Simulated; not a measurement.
Reactions of `F[SiH2][AlH][Cl]`.

Gas-phase electronic energies from the program, PBE0-D4/def2-TZVP geometries. CCSD(T)/CBS is the MP2 limit (def2-TZVPP, def2-QZVPP) plus CCSD(T) − MP2 in def2-TZVPP, frozen cores. This one scheme is used for every species. DFT in def2-TZVPP. B3LYP here is the variant with VWN-RPA as its local correlation; programs differ in this. Each species was taken in one conformer, which may not be the lowest.

| reaction | CCSD/CBS(def2) (kcal/mol) | PBE0-D4 (kcal/mol) | B2PLYP (kcal/mol) | B3LYP-D4 (kcal/mol) | CCSD(T)/CBS(def2) (kcal/mol) |
| --- | --- | --- | --- | --- | --- |
| `F[SiH2][AlH][Cl]` + `C[SiH2][AlH][F]` → `[SiH3][AlH][Cl]` + `C[SiH2][Al]([F])[F]` | -20.3 | -20.6 | -20.5 | -20.2 | -20.7 |
| `F[SiH2][AlH][Cl]` + `BN` → `BN[SiH2]F` + `[AlH2][Cl]` | -16.9 | -12.5 | -16.5 | -15.1 | -16.6 |
| `F[SiH2][AlH][Cl]` + `[CH3][Al]1[SiH2][SiH2]1` → `[Cl][AlH][Al]1[SiH2][SiH2]1` + `C[SiH2]F` | -10.1 | -9.8 | -9.6 | -9.0 | -10.1 |
| `F[SiH2][AlH][Cl]` + `F[SiH2]P` → `P[SiH2][AlH][Cl]` + `F[SiH2]F` | -10.9 | -11.2 | -10.6 | -10.5 | -11.3 |

Largest T1 diagnostic: 0.015, for `[Cl][AlH][Al]1[SiH2][SiH2]1`.

Wall times of runs on species here (4 to 11 atoms): PBE0-D4/def2-TZVPP single point (13 runs), 0.5 to 4.5 s each; PBE0-D4/def2-TZVP vibrational analysis (12 runs), 2.9 s to 3.6 min each. They ran on 2 to 4 threads of various AMD EPYC, Arm Neoverse and Intel Xeon processors (where recorded). Some hosts were shared with other jobs. The program was a development build.
